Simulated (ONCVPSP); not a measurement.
## Building the ONCV potential for californium (Cf) (PBE, scalar-relativistic).

ONCVPSP 4.0.1 input, shortened (lines: element, Z, core and valence counts, functional; n l f; lmax; l rc ep ncon nbas qcut; lloc lpopt rc5 dvloc0; l nproj debl; icmod fcfact rcfact), PBE, scalar-relativistic:

```
  Cf 98.00   12    6        4      upf
    1    0    2.00
    2    0    2.00
    2    1    6.00
    3    0    2.00
    3    1    6.00
    3    2   10.00
    4    0    2.00
    4    1    6.00
    4    2   10.00
    4    3   14.00
    5    0    2.00
    5    1    6.00
    5    2   10.00
    5    3    9.50
    6    0    2.00
    6    1    6.00
    6    2    0.50
    7    0    2.00
    3
    0    2.35    0.00    4    8    5.20
    1    1.95    0.00    4    8    6.40
    2    1.05    0.00    4    8   17.10
    3    1.00    0.00    3    8   12.50
    4    5    0.80    2.00
    0    2    1.30
    1    2    3.70
    2    2    2.90
    3    2    3.80
    3    2.00    1.55
```

All-electron outer shells of the reference configuration (PBE, scalar-relativistic, ld1.x):

```csv
shell,level (eV),outermost node (bohr),outermost maximum (bohr)
5p,-264.93,0.37,0.63
5d,-129.08,0.39,0.71
6s,-58.28,0.69,1.18
6p,-25.70,0.79,1.44
5f,-6.23,0.38,0.86
7s,-4.39,1.55,3.21
6d,-1.32,0.94,2.29
```

Results:

* Cutoffs needed: 74 Ha and 139 Ha (the cutoffs (Ha) at which the residual kinetic energy of the hardest occupied pseudo-wave falls to 1 and 0.1 mHa per electron)
* Ghost test: ghosts flagged at negative energy: s at -585.0 eV, p at -316.9 eV; GHOST(+) flagged for s at 49.6 eV; a true bound ghost makes a file unfit for plane-wave use
* Configuration tests: 1 of 4 tests not solved or not reliable
* rms error of d²Exc/dni dnj: 3.27 mHa without and 1.81 mHa with the model core

Generation and tests took about 6.4 s on one core of a shared server CPU.
